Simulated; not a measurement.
Consider the formal exchange of groups at the Se–C bond: `O[SiH2]/C=C/[SeH]` + `O=CO` → `O=C[SeH]` + `O/C=C/[SiH2]O`.

Computed with an electronic-structure code on PBE0-D4/def2-TZVP structures; ΔE is electronic, products minus reactants. CCSD(T)/CBS adds triple-zeta CCSD(T) − MP2 to the extrapolated MP2 energy (def2 sets, frozen cores). This one scheme is used for every species. Double bonds are as drawn, so ΔE can hold a change between cis and trans. For Se outer-core shells are correlated without core-valence functions, which leaves a few kJ/mol of doubt a bond. Scalar relativity is left out up to krypton. One conformer a species, not always the lowest.

`O[SiH2]/C=C/[SeH]`:

```xyz
11

O    -0.027   -0.875    2.397
Si    0.808   -0.599    1.001
C    -0.075    0.695    0.031
C    -0.535    0.428   -1.191
Se   -1.418    1.688   -2.290
H     0.462   -1.231    3.139
H     2.195   -0.175    1.347
H     0.883   -1.821    0.150
H    -0.212    1.691    0.449
H    -0.423   -0.555   -1.638
H    -1.657    0.754   -3.395
```

`O=CO`:

Cartesian coordinates in Å:
```
O 0.409 -1.047 0.722
C 0.120 -0.346 -0.201
O -0.336 0.905 -0.102
H 0.191 -0.633 -1.260
H -0.384 1.120 0.841
```

`O=C[SeH]`:

Cartesian coordinates in Å:
```
O 0.825 -1.357 0.801
C 0.309 -0.345 0.449
Se -0.478 -0.121 -1.296
H 0.230 0.559 1.078
H -0.886 1.264 -1.032
```

`O/C=C/[SiH2]O`:

Cartesian coordinates in Å:
```
O -1.945 1.644 -0.680
C -1.139 0.646 -0.272
C 0.173 0.529 -0.483
Si 1.133 -0.910 0.158
O 0.252 -1.763 1.265
H -1.427 2.287 -1.177
H -1.706 -0.097 0.281
H 0.682 1.311 -1.048
H 2.408 -0.411 0.749
H 1.461 -1.889 -0.908
H 0.108 -1.346 2.115
```

```
            species  SCS-MP2/def2-QZVPP energy (Eh)
`O[SiH2]/C=C/[SeH]`                     -2844.29478
             `O=CO`                      -189.52426
         `O=C[SeH]`                     -2514.75567
    `O/C=C/[SiH2]O`                      -519.04166
```

Task: Work out ΔE.

Result: ΔE = (-2514.75567) + (-519.04166) − (-2844.29478) − (-189.52426) = 0.02171 Eh = +57.0 kJ/mol. CCSD(T)/CBS gives +53.7 kJ/mol.

Largest T1 diagnostic among the species: 0.016.

From PBE to PBE0 (25 % exact exchange), in def2-TZVPP and without D4, ΔE moves by +7.3 kJ/mol.

Wall-clock times of runs on species here (5 to 11 atoms): PBE0-D4/def2-TZVPP single point (4 runs), 1.6 to 7 s each on 2 to 4 threads; MP2/def2-QZVPP single point (3 runs), 16 to 53 s each on 2 to 4 threads; PBE0-D4/def2-TZVP relaxation (4 runs), 11 to 65 s each on 2 to 4 threads; PBE0-D4/def2-TZVP vibrational analysis (2 runs), 51 to 69 s each on 2 threads; CCSD(T)/def2-TZVPP single point (4 runs), 11 s to 8.7 min each on 2 to 4 threads; CCSD(T)/def2-QZVPP single point, 8 min on 2 threads. They ran on various AMD EPYC and Arm Neoverse processors. The hosts were shared, and the program was a development build.
